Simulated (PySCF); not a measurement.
How methods differ on the ionisation energy of At

At [Xe] 4f14 5d10 6s2 6p5 (2P) → At+ [Xe] 4f14 5d10 6s2 6p4 (3P), as a difference of total energies. Computed with PySCF 2.14 in ANO-RCC-VTZP (8s7p5d3f2g, 93 functions), with scalar relativity by spin-free X2C-1e. Correlated levels: valence: [Xe] 4f14 5d10 frozen; valence and next inner shell: [Kr] 4d10 4f14 frozen. The calculations carry no spin-orbit coupling.

| method | ionisation energy (eV) |
| --- | --- |
| UHF | 9.001 |
| LDA | 10.296 |
| PBE | 9.975 |
| PBE0 | 9.986 |
| r2SCAN | 9.952 |
| MP2 (valence) | 9.752 |
| SCS-MP2 (valence) | 9.764 |
| MP2 (valence and next inner shell) | 9.949 |
| SCS-MP2 (valence and next inner shell) | 9.896 |

Question: How much does correlation contribute at MP2 (valence and next inner shell)?

Answer: 9.949 − (9.001) = 0.948 eV, measured against UHF.

Spin-orbit coupling is strong in these open shells (close to jj coupling). The scalar numbers leave it out and a first-order estimate fails, so it can dominate the gap to the real levels.

Errors of the correlated levels include the incompleteness of this basis and the frozen core.

For comparison: 9.318 eV (measured; NIST Atomic Spectra Database, ionization energies).
